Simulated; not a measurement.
Consider the redistribution: `C[O][Zn][CH3]` + `CO[SiH](O)F` → `C[O][Zn][O]C` + `C[SiH](O)F`.

Program: an electronic-structure code. Geometries: PBE0-D4/def2-TZVP. ΔE: electronic, gas phase. CCSD(T)/CBS is the MP2 limit (def2-TZVPP, def2-QZVPP) plus CCSD(T) − MP2 in def2-TZVPP, frozen cores. Functionals use def2-TZVPP. Scalar relativity is left out up to krypton. One conformer a species, not always the lowest.

```csv
species,RPA@PBE/def2-TZVPP energy (Eh)
`C[O][Zn][CH3]`,-1933.49853
`CO[SiH](O)F`,-580.72316
`C[O][Zn][O]C`,-2008.71686
`C[SiH](O)F`,-505.47449
```

Q: Work out ΔE.

A: ΔE = (-2008.71686) + (-505.47449) − (-1933.49853) − (-580.72316) = 0.03034 Eh = +0.83 eV. CCSD(T)/CBS gives +0.84 eV.

Largest T1 diagnostic among the species: 0.017.

From BLYP to BHLYP (50 % exact exchange), in def2-TZVPP and without D4, ΔE moves by +0.09 eV. At CCSD(T), def2-SVP lies −0.12 eV from the extrapolated value and def2-TZVPP +0.01 eV. Leaving LDA and LC-ωPBE aside and taking each functional with its dispersion term where it has one, the values, not all of them listed here, spread over 0.13 eV, from revPBE-D4 to BHLYP-D4. LDA lies +0.10 eV from PBE without D4.

Wall times of runs on species here: PBE0-D4/def2-TZVP vibrational analysis (4 runs), 92 s to 3 min each. They ran on 2 to 4 threads of AMD EPYC 7R13 or Arm Neoverse V2 (where recorded), plus one NVIDIA H100 GPU for one of the runs. Some shared hosts and GPUs; development build.
